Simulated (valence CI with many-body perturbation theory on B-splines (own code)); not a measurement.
**Es34+ in brief**

Level of theory: configuration interaction combined with many-body perturbation theory (CI+MBPT): five valence electrons over a frozen Dirac-Fock core [Kr] 4d10 4f14, a basis of 9 s, 9 p, 8 d, 6 f, 3 g, 1 h functions for each j, with the one-electron correlation potential Σ1 (screened to all orders), the two-electron term Σ2, the three-electron term Σ3, Breit, model QED; selected single and double excitations, second order for the rest, scaled by the run's own slope (own B-spline code, finite nucleus).

The last digits are not significant, and no measured levels were compared; by estimate large intervals hold to a few tenths of a per cent, small ones and those within an open d or f shell to about a per cent. The list stops below the first excitations out of the core.

Levels are named by their leading jj configuration (3d3/2^4 stands for four electrons in 3d with j = 3/2), which in mixed levels can hold well under half, so a name can repeat and another be missing.

Rates and lifetimes use the calculated energies. Strong lines usually hold to 10 to 20 %, long lifetimes can be off by a factor of two.

Task: What is the ground level?

Result: (5s^2 5p1/2^2 5p3/2) J=3/2, composition 48 % 5s2 5p3 2P° + 27 % 5s2 5p3 2D° + 24 % 5s2 5p3 4S°, g = 1.349.

Task: How well does LS coupling describe the low levels?

Result: Among the lowest 10 levels the leading LS term, summed over configurations, holds 61 % on average. For single configurations the figures are 60 % in LS and 98 % in jj coupling. Terms mix most in the J = 5/2 level at 1221300 cm⁻¹, where the leading one holds 34 %.

Task: Name the longest-lived excited levels whose lifetime is computed, and their main decay.

Result: (5s^2 5p1/2 5p3/2^2) J=5/2 at 915970 cm⁻¹ lives 226 ns, mostly by E2 to (5s^2 5p1/2^2 5p3/2) J=3/2; (5s^2 5p1/2 5p3/2^2) J=1/2 at 955170 cm⁻¹ lives 111 ns, mostly by M1 to (5s^2 5p1/2^2 5p3/2) J=3/2; (5s^2 5p1/2 5p3/2^2) J=3/2 at 885940 cm⁻¹ lives 78.8 ns, mostly by M1 to (5s^2 5p1/2^2 5p3/2) J=3/2.

Task: Among levels below 1875900 cm⁻¹, which E1 lines absorb most strongly from the ground level?

Result: to (5s 5p1/2^2 5p3/2^2) J=3/2 at 6.093 nm, f = 0.518; to (5s^2 5p1/2^2 5d5/2) J=5/2 at 8.188 nm, f = 0.512; to (5s 5p1/2^2 5p3/2^2) J=5/2 at 6.450 nm, f = 0.213.

Task: What are the static dipole polarisabilities of the lowest levels?

Result: (5s^2 5p1/2^2 5p3/2) J=3/2 0.0890 (tensor 0.0029) bohr³, of which the core gives 0.0175.

The calculation behind this took 2.1 min on one thread of Arm Neoverse V1. The host was shared, so the time is rough.
